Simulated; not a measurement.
The numbers below are computed, except where a source is named.
Li I, 3 electrons, occupied as [He] 2s1 (the NIST ground configuration). Level of theory: scalar-relativistic Kohn-Sham, PBE, spin-polarised, spherical densities, point nucleus; open shells are filled with parallel spins first (a radial shooting solver on a logarithmic mesh with Libxc functionals).

Normalised radial functions P(r) = r R(r), r in bohr:

| r | 1s up | 1s down |
|---|---|---|
| 0.02324 | 0.2018 | 0.2018 |
| 0.02907 | 0.2481 | 0.2480 |
| 0.03608 | 0.3014 | 0.3014 |
| 0.04514 | 0.3669 | 0.3669 |
| 0.05602 | 0.4408 | 0.4407 |
| 0.07009 | 0.5287 | 0.5286 |
| 0.08698 | 0.6238 | 0.6237 |
| 0.1088 | 0.7314 | 0.7313 |
| 0.1351 | 0.8401 | 0.8399 |
| 0.169 | 0.9515 | 0.9514 |
| 0.2114 | 1.0526 | 1.0526 |
| 0.2624 | 1.1290 | 1.1290 |
| 0.3282 | 1.1731 | 1.1733 |
| 0.4074 | 1.1697 | 1.1701 |
| 0.5096 | 1.1095 | 1.1100 |
| 0.6325 | 0.9951 | 0.9956 |
| 0.7913 | 0.8269 | 0.8272 |
| 0.9821 | 0.6362 | 0.6359 |
| 1.229 | 0.4364 | 0.4354 |
| 1.525 | 0.2670 | 0.2667 |
| 1.908 | 0.1372 | 0.1373 |
| 2.368 | 0.0611 | 0.0603 |
| 2.962 | 0.0210 | 0.0200 |
| 3.676 | 0.0056 | 0.0050 |
| 4.6 | 0.0010 | 0.0008 |
| 5.709 | 0.0001 | 0.0001 |
| 7.142 | 0.0000 | 0.0000 |
| 8.864 | 0.0000 | 0.0000 |
| 11.09 | 0.0000 | 0.0000 |
| 13.76 | 0.0000 | 0.0000 |
| 17.22 | 0.0000 | 0.0000 |

1s up: eigenvalue -51.741 eV, 0 radial nodes, <r> = 0.582 bohr, 90 % of the charge inside 1.06 bohr. 1s down: eigenvalue -51.515 eV, 0 radial nodes, <r> = 0.581 bohr, 90 % of the charge inside 1.06 bohr.

Run time: the run behind this took 0.1 s on one thread (processor not recorded).
